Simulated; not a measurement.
The numbers below are computed, except where a source is named.
Kinetic energies: the exact non-interacting value of the Kohn-Sham orbitals and orbital-free approximations, in hartree. Species: Am [Rn] 5f7 7s2; As4+ [Ar] 3d10 4s1. Code: a radial shooting solver on a logarithmic mesh with Libxc functionals. Model: non-relativistic Kohn-Sham, PBE, spin-polarised, spherical densities, point nucleus. Every spin shell is full or empty, so the densities are truly spherical. Functionals are evaluated on that one density, not self-consistently.

[
 {"functional": "exact", "Am": "27694.9", "As4+": "2230.34"},
 {"functional": "Thomas-Fermi", "Am": "26490", "As4+": "2094.2"},
 {"functional": "TF + vW", "Am": "35742", "As4+": "3162.3"},
 {"functional": "TF + vW/9", "Am": "27518", "As4+": "2212.9"},
 {"functional": "TF + vW/5", "Am": "28340", "As4+": "2307.8"},
 {"functional": "LC94", "Am": "27707", "As4+": "2229.8"},
 {"functional": "APBEK", "Am": "27712", "As4+": "2231.6"},
 {"functional": "revAPBEK", "Am": "27746", "As4+": "2236.7"},
 {"functional": "Perdew 92", "Am": "27520", "As4+": "2213.1"},
 {"functional": "Thakkar", "Am": "27470", "As4+": "2219.0"},
 {"functional": "LKT", "Am": "31830", "As4+": "2734.9"},
 {"functional": "DePristo-Kress", "Am": "27643", "As4+": "2227.5"},
 {"functional": "Ernzerhof", "Am": "27570", "As4+": "2221.2"}
]

Timing: of two timed runs behind this, the shorter needed 0.26 s of wall time and the longer 0.49 s, on one thread (processor not recorded).
